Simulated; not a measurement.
A set of 12 reactions (ligand exchange), with CCSD(T)/CBS values in kJ/mol:

```
                                                                   reaction      ΔE
         `C[CH]([GeH3])Br` + `CO[SiH](O)F` → `CO[SiH](F)[O][GeH3]` + `CCBr`   -56.3
             `[BH2][AlH][CH2][SiH3]` + CH₃NH₂ → `BNC` + `[AlH2][CH2][SiH3]`  -187.3
`[OH][GeH2][C]#C[SiH3]` + `O[SiH2]O` → `O[SiH2][O][GeH2][OH]` + `C#C[SiH3]`   -35.0
                             `B[SiH](F)CC` + `COCN` → `BNCOC` + `CC[SiH2]F`  -173.0
                                  `CN[SiH2]N` + CH₃NH₂ → `CN[SiH2]NC` + NH₃    -4.1
                   `C[NH][SnH2][OH]` + `CNC` → `C[N](C)[SnH2][OH]` + CH₃NH₂     0.9
                             `COB(O)O[SiH3]` + HBr → `COB(O)Br` + `O[SiH3]`    37.7
           `BO[SiH2]N` + `[NH2][GeH2][OH]` → `N[SiH2][O][GeH2][NH2]` + `BO`   -28.9
             `B[O][Al]([OH])[F]` + `C=CCN` → `BNCC=C` + `[OH][Al]([OH])[F]`   -25.6
        `[CH3][SnH2][SiH2]F` + `BC(=C)O` → `BC(=C)O[SiH2]F` + `[CH3][SnH3]`   -81.5
  `FC(F)=N[SiH3]` + `B[SiH](O)[SiH3]` → `B[SiH]([SiH3])O[SiH3]` + `N=C(F)F`   -55.5
                              `B[SiH2]OCC` + `C=CS` → `BSC=C` + `CCO[SiH3]`  -135.9
```

Isolated molecules relaxed with PBE0-D4/def2-TZVP; ΔE leaves out vibrations. CBS: MP2 limit from def2 TZ/QZ plus the TZ coupled-cluster correction, frozen cores. This one scheme is used for every species. Functionals use def2-TZVPP. B3LYP here is the variant with VWN-RPA as its local correlation; programs differ in this. def2 core potentials past Kr. For Br, Ge, Sn outer-core shells are correlated without core-valence functions, which leaves a few kJ/mol of doubt a bond. Scalar relativity is left out up to krypton. One conformer a species, not always the lowest.

Problem. Give the mean, mean absolute and largest difference (level minus CCSD(T)/CBS, kJ/mol) for: PBE-D4, r2SCAN-D4, PBE0-D4, B3LYP-D4, ωB97M-V, B2PLYP, PBE, r2SCAN, B3LYP, HF/def2-TZVPP, SCS-MP2/def2-QZVPP, HF/CBS(def2), MP2/CBS(def2), CCSD/CBS(def2). (Best estimate.)

Solution. The program gave:
```
             level  mean  mean absolute  largest
            PBE-D4   2.5            5.6     20.1
         r2SCAN-D4  -0.4            2.1     -6.0
           PBE0-D4   1.8            3.3     11.7
          B3LYP-D4  -1.3            2.9    -10.3
           ωB97M-V  -1.4            2.7     -7.0
            B2PLYP  -1.4            4.1    -10.7
               PBE   3.8            6.4     22.1
            r2SCAN   0.0            2.3     -6.1
             B3LYP   0.8            4.7    -13.1
     HF/def2-TZVPP  -0.4           12.2    -33.1
SCS-MP2/def2-QZVPP  -2.6            3.5     -8.7
      HF/CBS(def2)  -0.7           13.3    -35.6
     MP2/CBS(def2)  -2.7            4.2     -9.8
    CCSD/CBS(def2)   0.7            2.2      3.7
```

The largest T1 diagnostic in the set is 0.014, for `BSC=C` (customary mark 0.02).

CCSD(T)/CBS is a level of theory with its own doubt, and the functionals carry their triple-zeta basis error, so these figures describe this set and don't rank the functionals.

Wall times of runs on species here (2 to 15 atoms): PBE-D4/def2-TZVPP single point (46 runs), 0.55 to 13 s each on 2 to 4 threads, plus one NVIDIA H100 GPU for 4 of the runs; B3LYP-D4/def2-TZVPP single point (46 runs), 0.55 to 17 s each on 2 to 4 threads, plus one NVIDIA H100 GPU for 4 of the runs; B97M-V/def2-TZVPP single point (32 runs), 1.2 to 30 s each on 2 to 4 threads, plus one NVIDIA H100 GPU for one of the runs; MP2/def2-QZVPP single point (40 runs), 3.3 to 74 s each on 2 to 4 threads, plus one NVIDIA H100 GPU for 6 of the runs; CCSD(T)/def2-TZVPP single point (46 runs), 0.89 s to 19 min each on 2 to 4 threads, plus one NVIDIA H100 GPU for 8 of the runs; PBE0-D4/def2-TZVP vibrational analysis (32 runs), 3.5 s to 6.5 min each on 2 to 4 threads, plus one NVIDIA H100 GPU for 2 of the runs. They ran on various AMD EPYC, Arm Neoverse and Intel Xeon processors (where recorded). Some hosts and some GPUs were shared with other jobs. The program was a development build.
